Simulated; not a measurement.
Reactions of C$_{2}$H$_{9}$AlSi$_{2}$, SMILES `C[SiH2][Al]1[CH2][SiH2]1`.

Computed with an electronic-structure code on PBE0-D4/def2-TZVP structures; ΔE is electronic, products minus reactants. CCSD(T)/CBS is the MP2 limit (def2-TZVPP, def2-QZVPP) plus CCSD(T) − MP2 in def2-TZVPP, frozen cores. This one scheme is used for every species. Functionals use def2-TZVPP. def2 core potentials past Kr. For Cd, Ge, Ti outer-core shells are correlated without core-valence functions, which leaves a few kJ/mol of doubt a bond. Scalar relativity is left out up to krypton. One conformer a species, not always the lowest.

```csv
reaction,PBE-D4 (kJ/mol)
`C[SiH2][Al]1[CH2][SiH2]1` + `[SH][Ti]([Cl])([Cl])[Cl]` → `C[SiH2][S][Ti]([Cl])([Cl])[Cl]` + `[CH2]1[AlH][SiH2]1`,-56
`C[SiH2][Al]1[CH2][SiH2]1` + `O[SiH2][CH2][GeH3]` → `C[SiH2]C[SiH2]O` + `[GeH3][Al]1[CH2][SiH2]1`,-39
`C[SiH2][Al]1[CH2][SiH2]1` + `C=CS` → `C=CS[SiH2]C` + `[CH2]1[AlH][SiH2]1`,-34
`C[SiH2][Al]1[CH2][SiH2]1` + `O[SiH3]` → `C[SiH2]O[SiH3]` + `[CH2]1[AlH][SiH2]1`,-73
`C[SiH2][Al]1[CH2][SiH2]1` + `BOC` → `BO[SiH2]C` + `[CH3][Al]1[CH2][SiH2]1`,-145
`C[SiH2][Al]1[CH2][SiH2]1` + `NCF` → `[CH2]1[AlH][SiH2]1` + `C[SiH2]C(N)F`,46
`C[SiH2][Al]1[CH2][SiH2]1` + GeH₄ → `[GeH3][Al]1[CH2][SiH2]1` + `C[SiH3]`,-21
`C[SiH2][Al]1[CH2][SiH2]1` + `FCSS` → `[F][Al]1[CH2][SiH2]1` + `C[SiH2]CSS`,-217
`C[SiH2][Al]1[CH2][SiH2]1` + `C[SiH](F)S` → `[SH][Al]1[CH2][SiH2]1` + `C[SiH2][SiH](C)F`,-26
`C[SiH2][Al]1[CH2][SiH2]1` + `[OH][Cd][SH]` → `C[S][Cd][OH]` + `[SiH3][Al]1[CH2][SiH2]1`,59
```

(1) Give the CCSD(T)/CBS values in the same order. (Best estimate.)

Largest T1 diagnostic: 0.026, for `[SH][Ti]([Cl])([Cl])[Cl]`, so its coupled-cluster energy is less sure.

## Answers

(1) The calculation gave: -73, -41, -48, -100, -174, 37, -28, -251, -27, 63 kJ/mol.

Wall times of runs on species here (5 to 15 atoms): PBE-D4/def2-TZVPP single point (27 runs), 0.6 to 6.5 s each on 2 to 4 threads, plus one NVIDIA H100 GPU for 2 of the runs; PBE0-D4/def2-TZVP vibrational analysis (22 runs), 15 s to 6.1 min each on 2 to 4 threads, plus one NVIDIA H100 GPU for one of the runs. They ran on various AMD EPYC, Arm Neoverse and Intel Xeon processors (where recorded). Some hosts and some GPUs were shared with other jobs. The program was a development build.
